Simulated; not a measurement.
The numbers below are computed, except where a source is named.
The table gives one normalised radial function P(r) = r R(r) of Db9+ in [Rn] 5f10 (r in bohr). Level of theory: non-relativistic Kohn-Sham, r2SCAN, spin-polarised, spherical densities, point nucleus; open shells are filled with parallel spins first (spin-orbit coupling, left out, can overturn this in heavy ions); meta-GGA in the generalised Kohn-Sham scheme; relativity is left out, which matters for an element this heavy (a radial shooting solver on a logarithmic mesh with Libxc functionals).

r,P
0.001745,0.0697
0.002309,0.0866
0.003079,0.1056
0.004107,0.1247
0.005477,0.1399
0.007306,0.1455
0.009744,0.1327
0.013,0.0917
0.01733,0.0160
0.02312,-0.0887
0.03083,-0.1918
0.04113,-0.2326
0.05441,-0.1479
0.07258,0.0733
0.0968,0.2938
0.1291,0.2662
0.1722,-0.0960
0.2297,-0.4343
0.3063,-0.2252
0.4086,0.4080
0.5449,0.5987
0.7268,-0.0829
0.9616,-0.9042
1.283,-1.0881
1.711,-0.6505
2.282,-0.2025
3.043,-0.0290
4.059,-0.0016

Which n and l does it have? It may be an empty orbital.

Answer. n = 6, l = 0: the number of nodes gives n - l - 1 = 5, the rise at small r (about r^(l+1)) gives l, and the extent must fit the shell. The curve is that of 6s down; the table hardly tells the two spins apart. 6s down: eigenvalue -178.25 eV, 5 radial nodes at r = 0.0182, 0.0668, 0.162, 0.341, 0.708 bohr, <r> = 1.24 bohr, 90 % of the charge inside 1.73 bohr.

Timing: the calculation behind this took 0.29 s of wall time on one thread (processor not recorded).
